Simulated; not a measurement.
`OC[SiH](O)F` + NH₃ → `N[SiH](F)CO` + H₂O  (ligand exchange at the Si–O bond)

Calculated with an electronic-structure code (gas phase, PBE0-D4/def2-TZVP geometries, no zero-point term in ΔE). CCSD(T)/CBS adds triple-zeta CCSD(T) − MP2 to the extrapolated MP2 energy (def2 sets, frozen cores). This one scheme is used for every species. Functionals use def2-TZVPP. B3LYP here is the variant with VWN-RPA as its local correlation; programs differ in this. One conformer a species, not always the lowest.

```
       level  ΔE (kJ/mol)
    B3LYP-D4         43.5
     ωB97M-V         42.9
 HF/def2-SVP         39.4
HF/CBS(def2)         46.4
```

(1) What does CCSD(T)/CBS give? (An estimate is asked.)

Largest T1 diagnostic among the species: 0.011.

Results:

(1) Computed: +40.8 kJ/mol. The listed levels differ from it by 2.7, 2.1, -1.4, 5.6 kJ/mol.

Leaving LDA and LC-ωPBE aside and taking each functional with its dispersion term where it has one, the values, not all of them listed here, spread over 8.6 kJ/mol, from PBE0-D4 to B97M-V. LDA lies −3.2 kJ/mol from PBE without D4. In def2-TZVPP, CCSD(T) changes the Hartree–Fock value by −3.0 kJ/mol (the triples alone add +0.2 kJ/mol) and MP2 changes it by −4.2 kJ/mol.

CCSD(T)/CBS has its own doubt, a few kJ/mol and more with outer-core shells, so smaller differences from it don't rank the levels.

Wall times of runs on species here (3 to 11 atoms): PBE0-D4/def2-TZVPP single point (4 runs), 0.2 to 2.7 s each; PBE0-D4/def2-TZVP vibrational analysis (4 runs), 0.8 to 91 s each. They ran on 2 to 4 threads of various AMD EPYC and Arm Neoverse processors (where recorded). Some hosts were shared, and the program was a development build.
